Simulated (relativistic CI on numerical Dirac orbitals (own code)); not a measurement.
**Slater and spin-orbit integrals, Es⁵⁷⁺**

Method of calculation: Dirac-Coulomb-Breit CI, separate exchange-only KLI orbitals for each configuration, model QED (radiative potential, 1s self-energy scaled to tabulated hydrogen-like ionisation energies), unscaled Slater integrals (own radial code, finite nucleus).

Slater integrals F^k, G^k are unscaled and averaged over j, outside the closed core [Ar] 3d10; ζ comes from projecting the Hamiltonian with its Breit term on Σ l·s of the shell.

- 4s²4p⁶4d⁶: F^2(4d,4d) = 354810, F^4(4d,4d) = 241690, ζ(4d) = 268000 cm⁻¹; <r>(4d) = 0.2802, <r^2>(4d) = 0.08999 (bohr units).
- 4s²4p⁶4d⁵4f: F^2(4d,4d) = 354630, F^4(4d,4d) = 241570, ζ(4d) = 267750, F^2(4d,4f) = 359200, F^4(4d,4f) = 232530, G^1(4d,4f) = 346400, G^3(4d,4f) = 245390, G^5(4d,4f) = 182320, ζ(4f) = 57774 cm⁻¹; <r>(4d) = 0.2804, <r^2>(4d) = 0.0901, <r>(4f) = 0.2567, <r^2>(4f) = 0.07436 (bohr units).
- 4s²4p⁵4d⁷: ζ(4p) = 2.3219e+06, F^2(4d,4d) = 354750, F^4(4d,4d) = 241640, F^2(4p,4d) = 354380, G^1(4p,4d) = 435120, G^3(4p,4d) = 279010, ζ(4d) = 267390 cm⁻¹; <r>(4p) = 0.279, <r^2>(4p) = 0.08861, <r>(4d) = 0.2803, <r^2>(4d) = 0.09001 (bohr units).

Question: Give the Racah parameters of the d shell in 4s²4p⁶4d⁶.

Answer: B = F²/49 − 5F⁴/441 = 4501 cm⁻¹ and C = 35F⁴/441 = 19182 cm⁻¹.

Averages of the first 10 configurations, taken without configuration mixing, which lowers the lowest level and can move excited configurations by several eV; other configurations of the list can lie among them:

```
Configuration  Parity  States  Average energy above the lowest level (eV)
    4s²4p⁶4d⁶    even     210                                       139.3
  4s²4p⁶4d⁵4f     odd    3528                                       503.8
    4s²4p⁵4d⁷     odd     720                                       615.6
    4s²4p⁴4d⁸    even     675                                      1096.6
     4s4p⁶4d⁷    even     240                                      1096.4
   4s4p⁶4d⁶4f     odd    5880                                      1457.5
       4p⁶4d⁸    even      45                                      2060.5
  4s²4p⁶4d⁵5s    even     504                                      1184.0
     4s4p⁵4d⁸     odd     540                                      1570.4
  4s²4p⁶4d⁵5d    even    2520                                      1610.0
```

Time and hardware: the calculation behind this took 2.8 s of wall time on one thread (processor not recorded).
